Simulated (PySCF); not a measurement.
Compound: bromoform, CHBr3.
Cartesian coordinates in Å at the GFN2-xTB level; atoms count from 1:
```xyz
5
CHBr3 angstrom
Br    -1.422   -1.176   -0.456
C      0.004   -0.002    0.141
Br    -0.325    1.827   -0.419
Br     1.724   -0.622   -0.513
H      0.027   -0.024    1.230
```

Closed-shell single points with PySCF (density fitting; grid level 2 and gas phase unless stated) on one GFN2-xTB geometry.

Problem. Rank these settings by the LUMO energy, lowest first.
A. wB97X-D/def2-SVPD
B. HSE06/cc-pVDZ, damping 0.3 at the start, DIIS from the seventh cycle, energy threshold 1e-07 Eh
C. X3LYP/pcSseg-1
D. wB97X-D/6-31G*, grid level 1

Solution. B (-2.19 eV), C (-2.04 eV), A (-0.30 eV), D (-0.14 eV).

Problem. Rank these settings by the number of (spherical) basis functions, lowest first.
A. X3LYP/pcSseg-1
B. wB97X-D/6-31G*, grid level 1
C. HSE06/cc-pVDZ, damping 0.3 at the start, DIIS from the seventh cycle, energy threshold 1e-07 Eh
D. wB97X-D/def2-SVPD

Solution. C (100), B (112), A (145), D (151).

All figures of these runs:

| settings | basis functions | SCF cycles | E (Eh) | HOMO (eV) | LUMO (eV) | dipole (D) |
| --- | --- | --- | --- | --- | --- | --- |
| wB97X-D/6-31G*, grid level 1 | 112 | 10 | -7760.3966 | -9.93 | -0.14 | 1.06 |
| X3LYP/pcSseg-1 | 145 | 12 | -7760.0822 | -7.82 | -2.04 | 0.92 |
| wB97X-D/def2-SVPD | 151 | 13 | -7760.3624 | -10.04 | -0.30 | 0.87 |
| HSE06/cc-pVDZ, damping 0.3 at the start, DIIS from the seventh cycle, energy threshold 1e-07 Eh | 100 | 14 | -7760.0866 | -7.59 | -2.19 | 0.94 |

wB97X-D ran without the empirical dispersion term, which would shift the total energy alone. Cycle counts include a coarse-grid stage where the run had one. All basis functions are spherical, in the Pople sets too.

Run times: 4 timed runs behind this (inputs of 5 atoms) needed 12 to 33 s of wall time each, on one thread of Arm Neoverse N1 (where recorded). Of these: TDDFT wB97X-D/def2-SVPD, 16 s; X3LYP/pcSseg-1 NMR shielding, 21 s; HSE06/cc-pVDZ indirect spin-spin coupling, 33 s. This isn't a like-for-like benchmark. Some hosts were shared with other jobs, which can slow a run.
